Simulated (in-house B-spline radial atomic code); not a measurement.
Ionisation energies along the 109-electron series, configuration [Rn] 5f14 6d7 7s2, as differences of self-consistent energies. NIST's values go from ground level to ground level; the uncertainty of those that are theory runs from under 0.1 % in few-electron ions to several per cent in heavy many-electron ones. Computed with a B-spline radial code for spherical atoms: non-relativistic Hartree-Fock, average of the configuration, point nuclei.

For ions that NIST doesn't list, the configuration is carried over from the isoelectronic series.

This level leaves out relativity, spin-orbit splitting included, which matters for heavy ions.

```json
{"ion": "Mt", "configuration after": "[Rn] 5f14 6d6 7s2", "ionisation energy (eV)": "13.19", "IE/(q+1)² (eV)": "13.192"}
{"ion": "Ds+", "configuration after": "[Rn] 5f14 6d6 7s2", "ionisation energy (eV)": "25.01", "IE/(q+1)² (eV)": "6.252"}
{"ion": "Rg2+", "configuration after": "[Rn] 5f14 6d6 7s2", "ionisation energy (eV)": "38.44", "IE/(q+1)² (eV)": "4.2709"}
{"ion": "Cn3+", "configuration after": "[Rn] 5f14 6d6 7s2", "ionisation energy (eV)": "53.24", "IE/(q+1)² (eV)": "3.3275"}
{"ion": "Fl5+", "configuration after": "[Rn] 5f14 6d6 7s2", "ionisation energy (eV)": "86.47", "IE/(q+1)² (eV)": "2.4019"}
{"ion": "Mc6+", "configuration after": "[Rn] 5f14 6d6 7s2", "ionisation energy (eV)": "104.74", "IE/(q+1)² (eV)": "2.1376"}
{"ion": "Lv7+", "configuration after": "[Rn] 5f14 6d6 7s2", "ionisation energy (eV)": "?", "IE/(q+1)² (eV)": "?"}
{"ion": "Ts8+", "configuration after": "[Rn] 5f14 6d6 7s2", "ionisation energy (eV)": "?", "IE/(q+1)² (eV)": "?"}
{"ion": "Og9+", "configuration after": "[Rn] 5f14 6d6 7s2", "ionisation energy (eV)": "165.68", "IE/(q+1)² (eV)": "1.6568"}
```

**Question.** Fill in the row of Lv7+.

**Answer.** ionisation energy (eV): 124.06; IE/(q+1)² (eV): 1.9384.

**Question.** Fill in the row of Ts8+.

**Answer.** ionisation energy (eV): 144.38; IE/(q+1)² (eV): 1.7825.

Cost: 18 timed runs behind this took 0.11 to 0.2 s of wall time each (median 0.15 s), on one thread (processor not recorded).
